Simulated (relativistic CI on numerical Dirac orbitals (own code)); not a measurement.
# Calculated levels, No55+

Computed by Dirac-Coulomb-Breit CI, orbitals from a KLI potential per configuration, QED by a radiative potential, unscaled Slater integrals (own radial code, finite nucleus).

CI space (outside the closed core [Ar] 3d10): 4s2.4p6.4d10.4f, 4s2.4p6.4d9.4f2, 4s2.4p5.4d10.4f2, 4s2.4p6.4d10.5s, 4s2.4p6.4d10.5p, 4s.4p6.4d10.4f2, 4s2.4p6.4d9.4f.5s, 4s2.4p6.4d10.5d, 4s2.4p6.4d9.4f.5p, 4s2.4p6.4d10.5f, 4s2.4p6.4d10.5g, 4s2.4p5.4d10.4f.5s, 4s2.4p6.4d10.6s, 4s2.4p6.4d9.4f.5f, 4s2.4p6.4d10.6p, 4s2.4p6.4d10.6d, 4s2.4p6.4d10.6f, 4s.4p6.4d10.5s2, 4s2.4p6.4d10.7s, 4s2.4p6.4d10.7p, 4s.4p6.4d10.4f.5p, 4s.4p6.4d10.5p2, 4s2.4p6.4d10.8s, 4p6.4d10.4f3, 4p6.4d9.4f4, 4p5.4d10.4f4, 4p6.4d9.4f3.5s. Double excitations out of closed p, d and f shells are left out; levels of such configurations are missing from the list, as are those of other unlisted configurations, and high levels can miss mixing partners. These lack a partner that the ground configuration has and come out too high: 4s2.4p6.4d9.4f.5p, 4s2.4p5.4d10.4f.5s, 4s2.4p6.4d9.4f.5f.

The lowest level is 4s2.4p6.4d10.4f 2F°_5/2, with 100 % of that term; Hund's rules for 4s2.4p6.4d10.4f give 2F° with J = 5/2, in agreement.

```
No.    Configuration  Term     J   E (eV)    %  Landé g  Lifetime (s)       jj configuration (%)
  1  4s2.4p6.4d10.4f   2F°   5/2    0.000  100    0.848                              4f5/2 (100)
  2  4s2.4p6.4d10.4f   2F°   7/2   27.850  100    1.135      7.70e-06                4f7/2 (100)
  3  4s2.4p6.4d9.4f2    4F   5/2  333.716   36    0.895      8.87e-10       4d5/2^5 4f5/2^2 (98)
  4  4s2.4p6.4d9.4f2    4F   3/2  333.901   85    0.465      2.35e-10       4d5/2^5 4f5/2^2 (94)
  5  4s2.4p6.4d9.4f2    4G   7/2  337.766   35    0.976      2.93e-10       4d5/2^5 4f5/2^2 (96)
  6  4s2.4p6.4d9.4f2    2K  13/2  339.917   45    0.972      8.15e+00       4d5/2^5 4f5/2^2 (99)
  7  4s2.4p6.4d9.4f2    4H   9/2  342.235   31    0.974      1.40e-08       4d5/2^5 4f5/2^2 (99)
  8  4s2.4p6.4d9.4f2    2D   5/2  343.740   24    1.012      9.49e-10       4d5/2^5 4f5/2^2 (96)
  9  4s2.4p6.4d9.4f2    4I  11/2  344.321   31    0.967      2.51e-03       4d5/2^5 4f5/2^2 (99)
 10  4s2.4p6.4d9.4f2    4D   3/2  347.984   35    1.102      1.81e-09       4d5/2^5 4f5/2^2 (94)
 11  4s2.4p6.4d9.4f2    4G   7/2  348.355   32    1.011      9.09e-09       4d5/2^5 4f5/2^2 (97)
 12  4s2.4p6.4d9.4f2    4P   1/2  350.948   55    1.788      9.03e-05       4d5/2^5 4f5/2^2 (93)
 13  4s2.4p6.4d9.4f2    2H   9/2  352.109   30    0.997      2.75e-08       4d5/2^5 4f5/2^2 (98)
 14  4s2.4p6.4d9.4f2    4F   7/2  360.044   41    1.173      1.20e-08   4d5/2^5 4f5/2 4f7/2 (99)
 15  4s2.4p6.4d9.4f2    4F   9/2  363.833   43    1.200      1.31e-10   4d5/2^5 4f5/2 4f7/2 (95)
 16  4s2.4p6.4d9.4f2    4K  15/2  363.962   70    1.081      6.28e-06  4d5/2^5 4f5/2 4f7/2 (100)
 17  4s2.4p6.4d9.4f2    4F   5/2  364.327   34    1.069      7.16e-11       4d5/2^5 4f5/2^2 (50)
 18  4s2.4p6.4d9.4f2    4F   5/2  364.790   28    1.079      2.07e-10   4d5/2^5 4f5/2 4f7/2 (57)
 19  4s2.4p6.4d9.4f2    4H  11/2  366.616   51    1.149      8.51e-06   4d5/2^5 4f5/2 4f7/2 (99)
 20  4s2.4p6.4d9.4f2    2G   7/2  367.149   38    1.101      1.85e-10   4d5/2^5 4f5/2 4f7/2 (97)
 21  4s2.4p6.4d9.4f2    4H  13/2  368.145   38    1.122      1.37e-05   4d5/2^5 4f5/2 4f7/2 (99)
 22  4s2.4p6.4d9.4f2    2H   9/2  370.218   45    0.997      2.03e-08   4d5/2^5 4f5/2 4f7/2 (99)
 23  4s2.4p6.4d9.4f2    2L  17/2  370.621   69    1.087      8.53e-04   4d5/2^5 4f5/2 4f7/2 (96)
 24  4s2.4p6.4d9.4f2    4D   5/2  370.700   34    1.149      1.08e-09   4d5/2^5 4f5/2 4f7/2 (95)
 25  4s2.4p6.4d9.4f2    4I  13/2  371.401   41    1.056      5.17e-06  4d5/2^5 4f5/2 4f7/2 (100)
 26  4s2.4p6.4d9.4f2    2H  11/2  372.033   35    1.056      7.55e-06   4d5/2^5 4f5/2 4f7/2 (99)
 27  4s2.4p6.4d9.4f2    2D   3/2  372.094   58    0.934      2.12e-10   4d5/2^5 4f5/2 4f7/2 (96)
 28  4s2.4p6.4d9.4f2    4G   9/2  372.097   52    1.110      9.35e-08   4d5/2^5 4f5/2 4f7/2 (98)
 29  4s2.4p6.4d9.4f2    2G   7/2  372.446   28    1.089      2.06e-10   4d5/2^5 4f5/2 4f7/2 (96)
 30  4s2.4p6.4d9.4f2    4D   1/2  373.637   45    0.626      1.76e-06   4d5/2^5 4f5/2 4f7/2 (98)
 31  4s2.4p6.4d9.4f2    4P   3/2  377.056   43    1.210      6.26e-11   4d5/2^5 4f5/2 4f7/2 (97)
 32  4s2.4p6.4d9.4f2    4H  11/2  377.485   57    1.106      5.40e-06   4d5/2^5 4f5/2 4f7/2 (99)
 33  4s2.4p6.4d9.4f2    4D   7/2  379.631   33    1.117      1.94e-10   4d5/2^5 4f5/2 4f7/2 (99)
 34  4s2.4p6.4d9.4f2    2H   9/2  379.787   42    1.039      2.81e-09   4d5/2^5 4f5/2 4f7/2 (97)
 35  4s2.4p6.4d9.4f2    2D   5/2  383.158   35    1.162      4.11e-11   4d5/2^5 4f5/2 4f7/2 (90)
 36  4s2.4p6.4d9.4f2    2K  15/2  383.211   54    1.089      7.20e-05   4d5/2^5 4f5/2 4f7/2 (89)
 37  4s2.4p6.4d9.4f2    4F   9/2  384.562   41    1.135      7.32e-09   4d5/2^5 4f5/2 4f7/2 (98)
 38  4s2.4p6.4d9.4f2    2I  13/2  385.051   55    1.083      3.65e-05   4d5/2^5 4f5/2 4f7/2 (89)
 39  4s2.4p6.4d9.4f2    2H  11/2  386.020   51    1.050      1.60e-05   4d5/2^5 4f5/2 4f7/2 (92)
 40  4s2.4p6.4d9.4f2    4F   7/2  387.046   51    1.194      2.44e-10   4d5/2^5 4f5/2 4f7/2 (96)
 41  4s2.4p6.4d9.4f2    2P   1/2  387.978   44    1.470      3.99e-06   4d5/2^5 4f5/2 4f7/2 (90)
 42  4s2.4p6.4d9.4f2    2P   3/2  388.392   32    1.227      6.13e-09   4d5/2^5 4f5/2 4f7/2 (97)
 43  4s2.4p6.4d9.4f2    2F   5/2  389.645   39    1.187      4.52e-10   4d5/2^5 4f5/2 4f7/2 (98)
 44  4s2.4p6.4d9.4f2    4G   5/2  390.186   39    0.868      1.18e-12   4d5/2^5 4f5/2 4f7/2 (75)
 45  4s2.4p6.4d9.4f2    4K  17/2  391.866   69    1.131      4.73e-06       4d5/2^5 4f7/2^2 (96)
```

Energies count from the lowest computed level; ° marks odd parity; lifetimes are radiative, by E1, M1, E2, M2, E3 decay to levels of this space only. Filled j subshells are mostly left out of the jj labels.

The mean weight of the leading LS term, summed over parents, in these 45 levels is 46 %, and that of the leading jj configuration (from the same eigenvectors) 94 %, so jj coupling describes them better and the LS labels are nominal.

At this charge energies of transitions that change n are usually good to better than 1 %, and those within a shell (Δn = 0) to a few per cent.

LS names give the leading component of a level, which can be under half, so a name can repeat, a term be missing and a line seem to break the LS rules.

Run time: the calculation behind this took 3.7 s of wall time on one thread of Arm Neoverse V1. The host was shared with other jobs.
